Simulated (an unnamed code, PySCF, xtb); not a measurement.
Pulling on the Zn1–H2 bond in H2Zn (SMILES [ZnH2]) (multiplicity 1 held, fragments rigid). Energies count from the point at 1.544 Å.
Geometry at that point (charge 0, multiplicity 1):
```xyz
3

Zn     0.000     0.000     0.000
H      0.000     0.000     1.544
H      0.000     0.000    -1.544
```

Restricted levels (R-, RO-) in cc, def2 and unpolarised 6-31G sets keep to the state of the molecule at rest. U- levels take the lowest unrestricted solution at each point, which mixes spins at long bonds. Active spaces are followed from a long bond inwards. Levels need not reach the same state.

Correlated levels freeze the cores. Rows in 3-21G carry no dispersion term and start afresh at each structure; the Pople sets are all-electron and without relativity.

Programs: unnamed code (Gaussian orbitals); PySCF for 3-21G rows; xtb for the GFN methods. Each number belongs to the level named beside it. The GFN methods have no spin term and hold the electronic entropy of 300 K.

```json
[
 {"level": "GFN2-xTB", "energy at R = 4.941 Å (kJ/mol)": "404.5"},
 {"level": "R-HF/3-21G", "energy at R = 4.941 Å (kJ/mol)": "600.7"},
 {"level": "R-r2SCAN/def2-TZVPP", "energy at R = 4.941 Å (kJ/mol)": "?"},
 {"level": "U-SCS-MP2/def2-TZVPP", "energy at R = 4.941 Å (kJ/mol)": "339.6"},
 {"level": "R-CCSD(T)/def2-TZVPP", "energy at R = 4.941 Å (kJ/mol)": "289.0"},
 {"level": "U-CCSD(T)/def2-TZVPP", "energy at R = 4.941 Å (kJ/mol)": "338.4"},
 {"level": "CASSCF(2,2)/def2-TZVPP", "energy at R = 4.941 Å (kJ/mol)": "287.9"},
 {"level": "FIC-NEVPT4(SD) on CASSCF(2,2)/def2-TZVPP", "energy at R = 4.941 Å (kJ/mol)": "337.4"},
 {"level": "FIC-MRCISD on CASSCF(2,2)/def2-TZVPP", "energy at R = 4.941 Å (kJ/mol)": "332.6"}
]
```

The R-CCSD(T) value of 289.0 kJ/mol lies well below the U-CCSD(T), NEVPT4 and MRCISD values because coupled cluster on a closed-shell reference breaks down at so long a bond: it is a failure of the method, not the bond's true energy.

Q: What belongs in the gaps?

A: 
- R-r2SCAN/def2-TZVPP, energy at R = 4.941 Å (kJ/mol): 464.6

Doubts at one or more of the structures used: a restricted determinant that unrestricted orbitals would lower (R-HF/3-21G, R-r2SCAN/def2-TZVPP, R-CCSD(T)/def2-TZVPP); a spin-contaminated determinant (U-SCS-MP2/def2-TZVPP, U-CCSD(T)/def2-TZVPP); other coupled-cluster roots lie near (R-CCSD(T)/def2-TZVPP); T1 above 0.05 (R-CCSD(T)/def2-TZVPP).

The unnamed code is an electronic-structure program.
